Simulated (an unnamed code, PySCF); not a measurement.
Energy difference 2 R1 → P1, each structure at its B3LYP-D3(BJ)/def2-TZVP stationary point, reached from a drawn start (curvature not checked).
R1: Br2Zn (SMILES [Br][Zn][Br]), charge 0, multiplicity 1.
P1, Br4Zn2 (SMILES [Br][Zn]1<-[Br][Zn]([Br])<-[Br]1) (charge 0, multiplicity 1):
```xyz
6

Zn     1.632     0.005    -0.004
Zn    -1.632    -0.005     0.001
Br    -0.005     1.838    -0.020
Br     0.005    -1.838     0.009
Br     3.899     0.012     0.000
Br    -3.899    -0.012     0.013
```

P less R. No zero-point or thermal terms; no spin–orbit coupling. One arrangement of each flexible species, with no search for the lowest.

Run with the unnamed code (Gaussian orbitals); PySCF for the D3/D4 terms. Each number belongs to the level named beside it.

Problem. One of these levels gives -101.5 kJ/mol for the reaction energy. Which?
A) BLYP-D3(BJ)/def2-TZVPP
B) SVWN5/def2-TZVPP
C) r2SCAN-D4/def2-TZVPP
D) HF/def2-TZVPP

Solution. C, r2SCAN-D4/def2-TZVPP. The others give -69.4 (HF/def2-TZVPP), -115.9 (SVWN5/def2-TZVPP), -85.2 (BLYP-D3(BJ)/def2-TZVPP)

The unnamed code is a program for electronic structure.
